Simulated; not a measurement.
Values are calculated unless marked as measured or tabulated.
Question: These are the eigenvalues of the occupied orbitals of an atom or ion with whole-number occupations (Ry). Level of theory: scalar-relativistic Kohn-Sham, PBE, spin-polarised, spherical densities, finite nucleus; Fermi nuclear charge, rms radius of each element as measured or else 0.836 A^(1/3) + 0.57 fm (a radial shooting solver on a logarithmic mesh with Libxc functionals).

orbital  eigenvalue
1s up     -7429.644
1s down   -7429.642
2s up     -1505.135
2s down   -1505.026
2p up     -1305.200
2p down   -1305.109
3s up     -502.7478
3s down   -502.6918
3p up     -445.8134
3p down   -445.7504
3d up     -392.8977
3d down   -392.8048
4s up     -234.7718
4s down   -234.4691
4p up     -213.7032
4p down   -213.4054
4d up     -192.7249

Which element is it, and in what charge state? The configuration may be excited. Open shells, if any, are filled with parallel spins first.

Answer: Z = 86, radon, charge +49: Rn49+ in [Kr] 4d1. The list shows which subshells hold electrons but not how many an open one holds; the 1s level, -3714.8 hartree, gives Z - s = 86.2 by -(Z - s)^2/2, which with screening and relativity narrows Z to a few neighbours, and the depths of the outer levels then fix element, charge and occupations together.

Time and hardware: the calculation behind this took 0.18 s of wall time on one thread (processor not recorded).
